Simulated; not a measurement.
Reactions of C₄H₁₁NSi (`C=C[SiH](N)CC`).

Computed with an electronic-structure code on PBE0-D4/def2-TZVP structures; ΔE is electronic, products minus reactants. CBS: MP2 limit from def2 TZ/QZ plus the TZ coupled-cluster correction, frozen cores. This one scheme is used for every species. Functionals use def2-TZVPP. For Ge outer-core shells are correlated without core-valence functions, which leaves a few kJ/mol of doubt a bond. Scalar relativity is left out up to krypton. Each species was taken in one conformer, which may not be the lowest.

```tsv
reaction	CCSD(T)/CBS(def2) (eV)
`C=C[SiH](N)CC` + H–F → `C=CF` + `CC[SiH2]N`	0.87
`C=C[SiH](N)CC` + `[NH2][GeH3]` → `CC[NH][GeH3]` + `C=C[SiH2]N`	?
`C=C[SiH](N)CC` + H₂S → `CCS` + `C=C[SiH2]N`	0.47
`C=C[SiH](N)CC` + `O[SiH2][SiH3]` → `C=CO[SiH2][SiH3]` + `CC[SiH2]N`	0.74
```

Q: Fill in the missing values. (Best estimate.)

A: the program gave: `C=C[SiH](N)CC` + `[NH2][GeH3]` → `CC[NH][GeH3]` + `C=C[SiH2]N`: +0.69 eV.

Largest T1 diagnostic: 0.013, for `C=CO[SiH2][SiH3]`.

Wall-clock times of runs on species here: PBE0-D4/def2-TZVP vibrational analysis (10 runs), 1.2 s to 5.3 min each. They ran on 2 to 4 threads of various AMD EPYC, Arm Neoverse and Intel Xeon processors (where recorded), plus one NVIDIA H100 GPU for one of the runs. Some shared hosts and GPUs; development build.
